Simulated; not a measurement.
The numbers below are computed, except where a source is named.
Ne, 10 electrons, occupied as 1s1 2s2 2p6 3s1 (not the ground configuration).

Level of theory: non-relativistic Kohn-Sham, BLYP, spin-polarised, spherical densities, point nucleus; open shells are filled with parallel spins first (a radial shooting solver on a logarithmic mesh with Libxc functionals).

Energy parts (Ry):
total: -194.47048
kinetic: 193.98492
electron-nucleus: -478.29284
Hartree: 110.84088
exchange-correlation: -21.00344

Orbitals (lengths in bohr, moments of r in powers of bohr; r(90%) holds 90 % of the orbital's charge):
orbital,occ.,eigenvalue (Ry),r(90%)
1s up,1,-68.97530,0.272
1s down,0,-65.24413,0.279
2s up,1,-3.86151,1.31
2s down,1,-3.71083,1.34
2p up,3,-2.20003,1.38
2p down,3,-2.10057,1.41
3s up,1,-0.20769,6.35
3p up,0,-0.06096,9.81

The highest occupied level is 3s up at -2.826 eV. The configuration is held as typed, so some empty levels lie below it. The spin density at the nucleus is 314.9 e/bohr^3 (1s 313.9, 2s 0.3, 3s 0.7), a Fermi contact field of 1.65e+04 T. The density falls to 0.001 e/bohr^3 at r = 4.24 bohr. Summed over all electrons, <r^2> = 26.47 bohr^2, which gives a Langevin (diamagnetic) susceptibility term of -21 x 10^-6 cm^3/mol. The electron density at the nucleus is 354.6 e/bohr^3.

Run time: the run behind this took 0.15 s on one thread (processor not recorded).
